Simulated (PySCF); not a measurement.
Numbering as in the mapped SMILES `[CH2:1]1[CH2:2][O:3][SiH2:4][O:5][CH2:6]1`; H(Xn) means a hydrogen on atom n.

PySCF 2.14.0 with density-fitted response routines calculation with geometry from GFN2-xTB and shielding tensors at PBE0/pcSseg-1 (GIAO); isolated molecule, non-relativistic Hamiltonian, a single conformation, one averaged value for each set of equivalent atoms.

Predict the 2D correlation tables (HSQC, COSY, HMBC).

## Answers



HSQC (one-bond C–H):
```csv
δH,δC
4.39 (H(C2)/H(C6)),67.1 (C2/C6)
1.78 (H(C1)),36.7 (C1)
```

COSY cross peaks (H two or three bonds apart, from the bond graph; peaks can be absent where the dihedral angle is near 90°):
```csv
δH,δH
4.39 (H(C2)/H(C6)),1.78 (H(C1))
```

HMBC (two and three bonds, from the bond graph):
```csv
δH,δC
4.98 (H(Si4)),67.1 (C2/C6)
4.39 (H(C2)/H(C6)),"67.1 (C2/C6), 36.7 (C1)"
1.78 (H(C1)),67.1 (C2/C6)
```

Referencing at the same level of theory: 1H and 13C against TMS.

Shifts are as computed. Against solution values, carbons near 30 ppm lie about +3 ppm off and those near 130 ppm about +5 ppm. Of 1211 compounds with measured shifts, 218 miss one by over three times the rms of a fit or turn the order of signals round; such compounds aren't used in these exercises.

The PBE0/pcSseg-1 NMR shielding run behind this (14 atoms in its input) took 14 s of wall time on one thread (processor not recorded).
